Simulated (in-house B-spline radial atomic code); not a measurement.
Configurations of Po⁴⁺, with energies counted from [Xe] 4f14 5d10 6s2. Method: Dirac-Hartree-Fock, average of configuration, Fermi nucleus of rms radius 5.5628 fm. Calculated with a radial B-spline atomic code at the basis-set limit. Energies include first-order Breit, QED and recoil terms.

Occupations are held fixed; configurations that lie above the ionisation limit could autoionise.

```json
{"configuration": "[Xe] 4f14 5d10 6s1 (9g7/2)1", "E - E(ref) (eV)": "52.38", "highest orbital": "9g7/2", "its <r> (bohr)": "22.12"}
{"configuration": "[Xe] 4f14 (5d3/2)3 (5d5/2)6 6s2 (7p3/2)1", "E - E(ref) (eV)": "60.667", "highest orbital": "7p3/2", "its <r> (bohr)": "4.447"}
{"configuration": "[Xe] 4f14 (5d3/2)3 (5d5/2)6 6s2 (8d5/2)1", "E - E(ref) (eV)": "72.16", "highest orbital": "8d5/2", "its <r> (bohr)": "8.656"}
{"configuration": "[Kr] 4d10 4f14 5s2 (5p1/2)1 (5p3/2)4 5d10 6s2 (6g7/2)1", "E - E(ref) (eV)": "174.29", "highest orbital": "6g7/2", "its <r> (bohr)": "8.665"}
{"configuration": "[Xe] (4f5/2)5 (4f7/2)8 5d10 6s2 10s1", "E - E(ref) (eV)": "226.19", "highest orbital": "10s1/2", "its <r> (bohr)": "12.82"}
{"configuration": "[Kr] (4d3/2)3 (4d5/2)6 4f14 5s2 5p6 5d10 6s2 (10g9/2)1", "E - E(ref) (eV)": "546.94", "highest orbital": "10g9/2", "its <r> (bohr)": "27.73"}
```

Question: Order these further configurations by energy, lowest first.
A. [Kr] 4d10 4f14 5s2 (5p1/2)2 (5p3/2)3 5d10 (5g7/2)1 6s2
B. [Xe] (4f5/2)5 (4f7/2)8 5d10 6s2 (6g9/2)1
C. [Xe] 4f14 5d10 6s1 (10d3/2)1
D. [Xe] 4f14 (5d3/2)4 (5d5/2)5 (5f5/2)1 6s2
E. [Kr] (4d3/2)3 (4d5/2)6 4f14 5s2 5p6 5d10 6s2 (8f5/2)1

Answer: C (50.622 eV), D (54.071 eV), A (143.08 eV), B (224.66 eV), E (542.51 eV).

Question: How far above the reference does [Xe] (4f5/2)5 (4f7/2)8 5d10 6s2 (8f7/2)1 lie?

Answer: 226.34 eV; its least bound orbital is 8f7/2 with <r> = 11.79 bohr.

Time and hardware: 13 timed runs behind this took 1.3 to 3.1 s of wall time each (median 1.4 s), on one thread (processor not recorded).
